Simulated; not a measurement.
The neptunium ion Np5+, configuration [Rn] 5f2.

Method: scalar-relativistic Kohn-Sham, BLYP, spin-polarised, spherical densities, point nucleus; open shells are filled with parallel spins first (spin-orbit coupling, left out, can overturn this in heavy ions); computed with a radial shooting solver on a logarithmic mesh with Libxc functionals.

Energy parts (hartree):
part                       energy
total                 -28764.2093
kinetic                34040.1891
electron-nucleus      -72818.4896
Hartree                10494.5607
exchange-correlation    -480.4695

Orbitals (lengths in bohr, moments of r in powers of bohr):
orbital	occ.	eigenvalue (hartree)	<r^4>	<1/r>
1s down	1	-4384.080	1.840e-07	125.5
1s up	1	-4384.080	1.840e-07	125.5
2s up	1	-824.8550	0.00002509	29.57
2s down	1	-824.8548	0.00002509	29.57
2p up	3	-682.4849	0.00002316	24.49
2p down	3	-682.4847	0.00002316	24.49
3s up	1	-210.6264	0.0008849	10.88
3s down	1	-210.6179	0.0008849	10.88
3p up	3	-171.2399	0.001067	9.458
3p down	3	-171.2310	0.001067	9.458
3d up	5	-137.7788	0.0008247	8.764
3d down	5	-137.7719	0.0008246	8.765
4s up	1	-55.62259	0.01779	4.751
4s down	1	-55.61693	0.01779	4.751
4p up	3	-42.76955	0.02490	4.163
4p down	3	-42.76482	0.02490	4.163
4d up	5	-30.07825	0.03120	3.761
4d down	5	-30.07306	0.03118	3.761
4f up	7	-16.70071	0.03532	3.419
4f down	7	-16.69243	0.03527	3.419
5s up	1	-14.09010	0.3148	2.152
5s down	1	-14.06152	0.3136	2.155
5p up	3	-10.08618	0.5179	1.855
5p down	3	-10.04855	0.5156	1.858
5d up	5	-5.92259	1.023	1.549
5d down	5	-5.87650	1.020	1.552
6s up	1	-3.76041	6.333	0.9570
6s down	1	-3.71643	6.426	0.9532
6p up	3	-2.70142	12.82	0.7897
6p down	3	-2.66797	13.11	0.7845
5f up	2	-2.11509	5.278	1.069
5f down	0	-2.06768	5.474	1.065
6d up	0	-1.65128	39.54	0.5898
6d down	0	-1.63275	40.83	0.5838
7s up	0	-1.50293	103.5	0.4571
7s down	0	-1.49302	105.6	0.4546
7p up	0	-1.19016	195.5	0.3899
7p down	0	-1.18314	199.3	0.3881

The highest occupied level is 5f up at -57.555 eV. For comparison, the ionisation energy in NIST's Atomic Spectra Database is 65 eV (theoretical). In exact Kohn-Sham theory the highest level is minus the ionisation energy, but local and semilocal functionals leave it too shallow, through self-interaction and a potential that decays too fast; potentials with the right tail come closer. The density falls to 0.001 e/bohr^3 at r = 3.27 bohr. Summed over all electrons, <r^2> = 43.57 bohr^2, which gives a Langevin (diamagnetic) susceptibility term of -34.5 x 10^-6 cm^3/mol. Spin moment in Bohr magnetons: 2.

Cost: the calculation behind this took 0.38 s of wall time on one thread (processor not recorded).
